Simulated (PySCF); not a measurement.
Atoms are numbered as in `[CH3:1][C:2]([CH3:3])([CH3:4])[BH2-:5][AsH3+:6]`; H(Xn) means a hydrogen on atom n.

Geometry: PBE0-D3(BJ)/def2-SVP; GIAO shifts from PySCF 2.14.0 with density-fitted response routines, gas phase, non-relativistic, averaged over equivalent atoms.

At PBE0/STO-3G (57 basis functions, 7.6 s wall time on 1 thread of an Arm Neoverse V1, shared host):
| atoms | δ (ppm) |
| --- | --- |
| C1/C3/C4 | 27.8 |
| C2 | 22.4 |
| B5 | -21.1 |
| As6 | -18.5 |
| H(As6) | 2.15 |
| H(B5) | 1.08 |
| H(C1)/H(C3)/H(C4) | 0.44 |

Chemical shifts δ = σref − σ; $^{13}$C (σ = 234.69 ppm) and $^{1}$H (σ = 32.60 ppm) against TMS; BF3·OEt2 for $^{11}$B (σ = 128.75 ppm); $^{75}$As (σ = 2462.13 ppm) vs AsH3, all at this level.

Question: Predict the values at KT3/pcSseg-1 on the same geometry.

Answer: 
```tsv
atoms	δ at KT3/pcSseg-1	change
C1/C3/C4	32.3	+4.5
C2	20.6	-1.8
B5	-21.8	-0.7
As6	239.6	+258.1
H(As6)	3.87	+1.72
H(B5)	2.16	+1.08
H(C1)/H(C3)/H(C4)	0.94	+0.50
```

δ = σ(ref) − σ, references computed at the same level: $^{13}$C (σ = 182.31 ppm), $^{1}$H (σ = 31.32 ppm) against TMS; BF3·OEt2 for $^{11}$B (σ = 100.51 ppm); AsH3 for $^{75}$As (σ = 1879.94 ppm).

The largest change is at As6 (arsenic bonded to B, 3 H). Cost: 196 basis functions, 39 s wall time on 1 thread of an Arm Neoverse V2, shared host.

Relativistic effects, spin–orbit coupling among them, are left out; they matter for As and for the light atoms bonded to it. A carbon bonded to boron is broadened by the quadrupolar boron nucleus and is often missing from a measured spectrum.
